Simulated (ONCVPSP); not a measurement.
Logarithmic derivatives: Mn (Z = 25), ONCV

- Element: Mn
- Generator: ONCVPSP 4.0.1
- Type: optimised norm-conserving Vanderbilt (ONCV)
- Functional: PBE
- Relativity: scalar-relativistic
- Frozen core: [Ar]
- Valence charge: 7
- Reference configuration: 3d5 4s1 4p1
- Partial waves: 4s: rc 2.25 bohr, ncon 3, nbas 6, qcut 2.4 1/bohr, 3 projectors, debl 0.9 Ha; 4p: rc 2.65 bohr, ncon 3, nbas 6, qcut 3.4 1/bohr, 2 projectors, debl 3.7 Ha; 3d: rc 1.30 bohr, ncon 4, nbas 9, qcut 12.2 1/bohr, 3 projectors, debl 3.5 Ha
- Local potential: polynomial inside 1.00 bohr (lpopt 5, dvloc0 0 Ha)
- Core correction: Teter function, fcfact 4.5, rcfact 1.3

The phase is arctan(r·R′/R) of the radial function R(r), unwrapped; energies in Ha, scanned from -2 to 5 Ha. A pole is an energy at which the radial function vanishes at the test radius. The pseudo phase is shifted by a multiple of π to meet the all-electron one at the reference energy, and phase errors are pseudo minus all-electron; the curves can meet again beyond the range given. Levels narrower than the energy grid can be missing from the lists of poles.

```tsv
channel	radius (bohr)	reference energy (Ha)	poles, all-electron	poles, pseudo	unbroken range about the reference energy with phases within 0.05 rad	phase error 1 Ha above the reference energy (rad)
s	2.29	-0.22	1.41	1.41	below 3.4	+0.000
p	2.69	-0.08	1.11, 4.95	1.05, 2.96, 4.98	below 1.7	-0.013
d	1.32	-0.31	0.88	0.88	the whole range	-0.000
```

Note: no bound ghost flagged; GHOST(+) flagged for p at 80.4 eV, s at 459.1 eV.

Phases in the d channel:

```tsv
E (Ha)	all-electron	pseudo
-1.98	0.793	0.793
-1.80	0.697	0.697
-1.62	0.573	0.573
-1.44	0.408	0.408
-1.26	0.194	0.194
-1.08	-0.069	-0.069
-0.90	-0.358	-0.358
-0.72	-0.631	-0.631
-0.54	-0.859	-0.859
-0.36	-1.036	-1.036
-0.18	-1.171	-1.171
0.00	-1.276	-1.276
0.18	-1.359	-1.359
0.36	-1.427	-1.427
0.54	-1.483	-1.483
0.72	-1.532	-1.532
0.90	-1.575	-1.575
1.08	-1.615	-1.615
1.26	-1.651	-1.651
1.44	-1.687	-1.687
1.62	-1.721	-1.721
1.80	-1.755	-1.755
1.98	-1.791	-1.791
2.16	-1.828	-1.828
2.34	-1.868	-1.867
2.52	-1.911	-1.911
2.70	-1.960	-1.960
2.88	-2.016	-2.016
3.06	-2.081	-2.081
3.24	-2.159	-2.158
3.42	-2.253	-2.253
3.60	-2.369	-2.369
3.78	-2.513	-2.513
3.96	-2.689	-2.689
4.14	-2.897	-2.897
4.32	-3.127	-3.127
4.50	-3.359	-3.358
4.68	-3.570	-3.570
4.86	-3.749	-3.749
```

The ONCVPSP run behind this took 6.3 s on one thread (processor not recorded).
